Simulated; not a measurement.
Computed with an electronic-structure code on PBE0-D4/def2-TZVP structures; ΔE is electronic, products minus reactants. CCSD(T)/CBS is the MP2 limit (def2-TZVPP, def2-QZVPP) plus CCSD(T) − MP2 in def2-TZVPP, frozen cores. Each species was taken in one conformer, which may not be the lowest.

Consider the substitution at a C–C bond: `CC(C)[O][AlH2]` + `O[Si](F)(Cl)Cl` → `CO[Si](F)(Cl)Cl` + `CC[O][AlH2]`.

```
          species  MP2/def2-SVP energy (Eh)
 `CC(C)[O][AlH2]`                -436.12632
 `O[Si](F)(Cl)Cl`               -1383.23626
`CO[Si](F)(Cl)Cl`               -1422.36740
    `CC[O][AlH2]`                -396.97108
```

Task: Work out ΔE.

Result: ΔE = (-1422.36740) + (-396.97108) − (-436.12632) − (-1383.23626) = 0.02410 Eh = +0.66 eV. CCSD(T)/CBS gives +0.69 eV.

Largest T1 diagnostic among the species: 0.012.

From BLYP to BHLYP (50 % exact exchange), in def2-TZVPP and without D4, ΔE moves by +0.06 eV. In def2-TZVPP, CCSD(T) changes the Hartree–Fock value by +0.15 eV (the triples alone add +0.01 eV) and MP2 changes it by +0.21 eV. At CCSD(T), def2-SVP lies −0.10 eV from the extrapolated value and def2-TZVPP −0.03 eV.

Wall-clock times of runs on species here (6 to 14 atoms): PBE0-D4/def2-TZVPP single point (4 runs), 2.4 to 4 s each; PBE0-D4/def2-TZVP vibrational analysis (4 runs), 1.7 to 4.1 min each. They ran on 2 to 4 threads of Arm Neoverse V1 (where recorded). Some hosts were shared with other jobs. The program was a development build.
